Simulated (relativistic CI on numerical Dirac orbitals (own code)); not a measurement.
# At LXVI: sensitivity of the levels to the model

Base calculation: Dirac-Coulomb-Breit CI, orbitals from a KLI potential per configuration, model QED (radiative potential, 1s self-energy scaled to tabulated hydrogen-like ionisation energies), unscaled Slater integrals.

Configuration list (outside the closed core [Ne]): 3s2 3p6 3d2, 3s2 3p5 3d3, 3s 3p6 3d3, 3s2 3p6 3d 4s, 3s2 3p6 3d 4p, 3s2 3p6 3d 4d, 3s2 3p5 3d2 4s, 3s2 3p6 3d 4f, 3s2 3p5 3d2 4p, 3s2 3p5 3d2 4d, 3p6 3d4, 3p5 3d5, 3p5 3d4 4s, 3p6 3d3 4s, 3p5 3d3 4s2. Double excitations out of closed p, d and f shells are left out; levels of such configurations are missing from the list, as are those of other unlisted configurations, and high levels can miss mixing partners. These lack a partner that the ground configuration has and come out too high: 3s2 3p5 3d2 4p, 3s2 3p5 3d2 4d.

Variants: (1) P86 correlation estimate; (2) QED terms removed; (3) only the first 3 configurations. Shifts of the energy above 3s2 3p6 3d2 3F_2, in eV, for the lowest level and the first level of each name with at least 55 % of one term (blank where a level changes its place among those of its configuration and J or its character, or is not in the variant):

```json
{"Level": "3s2 3p6 3d2 3F_2", "Base": "0.000", "Δ(1)": "0.000", "Δ(2)": "0.000", "Δ(3)": "0.000"}
{"Level": "3s2 3p6 3d2 3P_0", "Base": "29.700", "Δ(1)": "0.000", "Δ(2)": "-0.001", "Δ(3)": "+0.169"}
{"Level": "3s2 3p6 3d2 3F_3", "Base": "140.754", "Δ(1)": "0.000", "Δ(2)": "-0.347", "Δ(3)": "-0.026"}
{"Level": "3s2 3p6 3d2 1G_4", "Base": "157.543", "Δ(1)": "0.000", "Δ(2)": "-0.348", "Δ(3)": "-0.039"}
{"Level": "3s2 3p6 3d2 3P_1", "Base": "159.957", "Δ(1)": "0.000", "Δ(2)": "-0.343", "Δ(3)": "+0.001"}
{"Level": "3s2 3p6 3d2 3F_4", "Base": "291.188", "Δ(1)": "0.000", "Δ(2)": "-0.692", "Δ(3)": "-0.047"}
{"Level": "3s2 3p6 3d2 1S_0", "Base": "331.925", "Δ(1)": "0.000", "Δ(2)": "-0.687", "Δ(3)": "+0.193"}
{"Level": "3s2 3p5 3d3 3I°_7", "Base": "619.171", "Δ(1)": "+0.487", "Δ(2)": "+0.891", "Δ(3)": "-0.338"}
{"Level": "3s2 3p5 3d3 3P°_1", "Base": "621.742", "Δ(1)": "+0.487", "Δ(2)": "+0.892", "Δ(3)": "-0.302"}
```

At this charge energies of transitions that change n are usually good to better than 1 %, and those within a shell (Δn = 0) to a few per cent.

Ionisation energy from the two ground configurations alone: base 7408.12 eV; P86 correlation estimate 7410.04 eV. The NIST ASD value (theoretical) is 7410 eV.

LS names give the leading component of a level, which can be under half, so a name can repeat, a term be missing and a line seem to break the LS rules.

Cost: 4 timed runs behind this needed 0.13 to 0.81 s of wall time each, on one thread of Intel Xeon 6975P-C (Granite Rapids). The hosts were shared with other jobs, which can slow a run.
